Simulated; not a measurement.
Gas-phase electronic energies from the program, PBE0-D4/def2-TZVP geometries. CCSD(T)/CBS adds triple-zeta CCSD(T) − MP2 to the extrapolated MP2 energy (def2 sets, frozen cores). This one scheme is used for every species. DFT in def2-TZVPP. B3LYP here is the variant with VWN-RPA as its local correlation; programs differ in this.

Reaction (formal exchange of groups at the Si–Si bond): `[SiH3][SiH]1O[CH2][AlH]1` + `[CH3][AlH2]` → `[CH3][AlH][SiH3]` + `[CH2]1O[SiH2][AlH]1`

```
             level  ΔE (kJ/mol)  difference from CCSD(T)/CBS
         r2SCAN-D4         -0.1                          1.2
           ωB97X-V         -1.0                          0.3
           ωB97M-V          0.4                          1.7
            B2PLYP         -1.8                         -0.5
               PBE         -3.1                         -1.8
            r2SCAN         -0.9                          0.4
             B3LYP         -3.2                         -1.9
    MP2/def2-TZVPP          0.2                          1.5
SCS-MP2/def2-TZVPP         -1.3                          0.0
   CCSD/def2-TZVPP         -3.9                         -2.6
CCSD(T)/def2-TZVPP         -2.7                         -1.4
    MP2/def2-QZVPP          1.1                          2.4
SCS-MP2/def2-QZVPP         -0.5                          0.8
      HF/CBS(def2)         -4.8                         -3.5
     MP2/CBS(def2)          1.7                          3.0
    CCSD/CBS(def2)         -2.5                         -1.2
       CCSD(T)/CBS         -1.3                            0
```

Largest T1 diagnostic among the species: 0.014.

The D4 term adds +4.3 kJ/mol with B3LYP and +2.4 kJ/mol with PBE0; it sums over pairs of atoms, weighted by their polarisabilities, and B3LYP, whose exchange is more repulsive, gets the larger term.

CCSD(T)/CBS has its own doubt, a few kJ/mol and more with outer-core shells, so smaller differences from it don't rank the levels.

Wall-clock times of runs on species here (7 to 12 atoms): PBE0-D4/def2-TZVPP single point (4 runs), 1.2 to 7.5 s each on 2 to 4 threads; B97M-V/def2-TZVPP single point (3 runs), 4.2 to 15 s each on 2 threads; wB97M-V/def2-TZVPP single point (4 runs), 3.9 to 26 s each on 2 to 4 threads; PBE0-D4/def2-TZVP relaxation (4 runs), 4.3 to 87 s each on 2 to 4 threads; CCSD(T)/def2-TZVPP single point (4 runs), 6 s to 5.1 min each on 2 to 4 threads; CCSD(T)/def2-QZVPP single point, 6.2 min on 2 threads. They ran on Arm Neoverse N1 or Arm Neoverse V1 (where recorded). Some hosts were shared, and the program was a development build.
